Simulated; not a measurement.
`FC1=CB1[SiH3]` + `N[SiH2][SeH]` → `N[SiH2][Se][SiH3]` + `FC1=CB1`  (cleavage of the Si–B bond)

Program: an electronic-structure code. Geometries: PBE0-D4/def2-TZVP. ΔE: electronic, gas phase. CCSD(T)/CBS is the MP2 limit (def2-TZVPP, def2-QZVPP) plus CCSD(T) − MP2 in def2-TZVPP, frozen cores. DFT in def2-TZVPP. For Se outer-core shells are correlated without core-valence functions, which leaves a few kJ/mol of doubt a bond. Scalar relativity is left out up to krypton. Each species was taken in one conformer, which may not be the lowest.

`FC1=CB1[SiH3]`:

Cartesian coordinates in Å:
```
F 2.926 -0.480 0.277
C 1.739 0.071 0.222
C 1.174 1.270 0.324
B 0.285 0.094 0.069
Si -1.520 -0.670 -0.265
H 1.371 2.319 0.490
H -1.630 -2.060 0.252
H -2.586 0.155 0.365
H -1.759 -0.698 -1.734
```

`N[SiH2][SeH]`:

```xyz
8

N    -0.135   -0.667   -1.174
Si   -0.169   -0.370    0.510
Se   -0.276    1.811    1.212
H    -0.880   -0.330   -1.763
H     0.747   -0.641   -1.661
H     1.053   -1.000    1.064
H    -1.409   -0.933    1.093
H     1.070    2.131    0.719
```

`N[SiH2][Se][SiH3]`:

Z-matrix (Å, degrees):
```
Si
Se 1 2.298
N 1 1.710 2 117.4
H 1 1.481 2 103.5 3 119.9
H 1 1.483 2 107.8 3 -120.5
Si 2 2.271 1 93.9 3 74.5
H 3 1.008 1 119.2 2 -78.0
H 3 1.008 1 119.7 2 63.6
H 6 1.485 2 111.4 1 75.3
H 6 1.483 2 107.7 1 -164.4
H 6 1.488 2 110.4 1 -45.1
```

`FC1=CB1`:

Cartesian coordinates in Å:
```
F 0.569 1.968 0.014
C 0.181 0.718 0.087
C 0.118 -0.361 -0.695
B -0.367 -0.481 0.706
H 0.334 -0.720 -1.692
H -0.836 -1.124 1.580
```

CCSD(T)/CBS gives -16.5 kcal/mol.

Task: Another level gave -15.0 kcal/mol. Which?
A. HF/def2-TZVPP
B. MP2/def2-TZVPP
C. PBE/def2-TZVPP
D. CCSD/def2-TZVPP

Result: D. CCSD/def2-TZVPP -15.0, MP2/def2-TZVPP -17.4, PBE -13.7, HF/def2-TZVPP -16.1 kcal/mol.

Largest T1 diagnostic among the species: 0.013.

The D4 term adds −1.7 kcal/mol with B3LYP and −0.9 kcal/mol with PBE0; it sums over pairs of atoms, weighted by their polarisabilities, and B3LYP, whose exchange is more repulsive, gets the larger term. From PBE to PBE0 (25 % exact exchange), in def2-TZVPP and without D4, ΔE moves by −1.0 kcal/mol.

B3LYP here is the variant with VWN-RPA as its local correlation; programs differ in this.

CCSD(T)/CBS has its own doubt, a few kJ/mol and more with outer-core shells, so smaller differences from it don't rank the levels.

Wall times of runs on species here (6 to 11 atoms): PBE0-D4/def2-TZVPP single point (4 runs), 0.7 to 3.9 s each on 2 to 4 threads; MP2/def2-QZVPP single point (4 runs), 3.1 to 28 s each on 2 to 4 threads; PBE0-D4/def2-TZVP relaxation (4 runs), 4.6 s to 2.7 min each on 2 to 4 threads; CCSD(T)/def2-TZVPP single point (4 runs), 6.5 s to 3.4 min each on 2 to 4 threads; PBE0-D4/def2-TZVP vibrational analysis (3 runs), 20 s to 2.9 min each on 2 threads. They ran on AMD EPYC 9R45 or Arm Neoverse V1. The hosts were shared, and the program was a development build.
